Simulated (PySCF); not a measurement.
## Dipole moment and polarisability of `CCCN1CCN[SiH2]1`

Compound: C5H14N2Si.
Structure used (PBE0-D3(BJ)/def2-SVP), in Å, numbered top down from 1:
```
atom  x, y, z in Å
C1     3.3270    0.0575    0.3972
C2     1.8477    0.2936    0.6493
C3     0.9500   -0.4474   -0.3286
N4    -0.4465   -0.2226   -0.0663
C5    -1.3869   -0.9959   -0.8537
C6    -2.7863   -0.6468   -0.3533
N7    -2.7674    0.7798   -0.0770
Si8   -1.1814    1.2850    0.4151
H9     3.5803   -1.0111    0.4830
H10    3.9510    0.6049    1.1190
H11    3.6198    0.3856   -0.6130
H12    1.6353    1.3773    0.5866
H13    1.5780   -0.0132    1.6737
H14    1.2259   -0.1586   -1.3682
H15    1.1621   -1.5323   -0.2552
H16   -1.1937   -2.0785   -0.7425
H17   -1.3048   -0.7634   -1.9383
H18   -3.0142   -1.2545    0.5466
H19   -3.5383   -0.9027   -1.1195
H20   -3.6285    1.1709    0.2823
H21   -0.7033    2.5055   -0.3190
H22   -1.0050    1.5912    1.8737
```

Level: wB97X-D/def2-SVPD (PySCF), static field, nuclei fixed, core orbitals frozen in the response. The polarisability tensor in these axes (au):

```
x   114.73   0.76   2.64
y     0.76  97.12   6.55
z     2.64   6.55  89.75
```

Task: What are the eigenvalues, a third of the trace, and Δα (Δα² = ½Σ(αi − αj)² over the three pairs)?

Result: Principal values 85.79, 100.68 and 115.13 au; mean 100.53 au = 14.90 Å³ = 16.58 × 10⁻⁴⁰ C²·m²/J; Δα = 25.41 au (25 % of the mean).

Task: What is the dipole moment, and where does it point?

Result: (-0.25, -0.68, 0.06) D, 0.73 D in size, pointing from the negative to the positive side. Measured along this direction, the outermost atoms are H21 at the negative end and H16 and H18 at the positive end.

Task: Rayleigh depolarisation ratio (linearly polarised light, static tensor)?

Result: ρ = 3Δα²/(45ᾱ² + 4Δα²) = 1936.6/(454812 + 2582.2) = 0.00423.

Task: In TDDFT the mean static polarisability is Σ f/ω² over all singlet excitations (ω in hartree). How much of it do the 10 lowest give? Their energies (eV) and oscillator strengths: 6.05, 0.0087; 6.09, 0.0082; 6.19, 0.0083; 6.64, 0.0125; 7.01, 0.0135; 7.10, 0.0018; 7.43, 0.0080; 7.59, 0.0914; 7.61, 0.0400; 7.65, 0.0037.

Result: They add up to 2.78 au, 2.8 % of the 100.53 au; the largest single term is 1.18 au, from the state at 7.59 eV. Terms in order: 0.18, 0.16, 0.16, 0.21, 0.20, 0.03, 0.11, 1.18, 0.51, 0.05 au. Higher excitations give the rest. The strengths listed sum to 0.196.

Task: Along which axes do the principal values lie, and how far do the nuclei extend along each?

Result: Largest value along (0.99, 0.09, 0.13), where the nuclei span 7.81 Å; middle along (-0.14, 0.86, 0.48), 4.41 Å; least along (-0.07, -0.50, 0.87), 2.82 Å. The response follows the extents in order.

Geometry: PBE0-D3(BJ)/def2-SVP, one conformer, isolated molecule.

Cost: the TDDFT wB97X-D/def2-SVPD run behind this (22 atoms in its input) needed 2.7 min (wall time) on one thread of AMD EPYC 9R45, with a peak memory of 1.3 GiB. The host was shared with other jobs, which can slow a run.
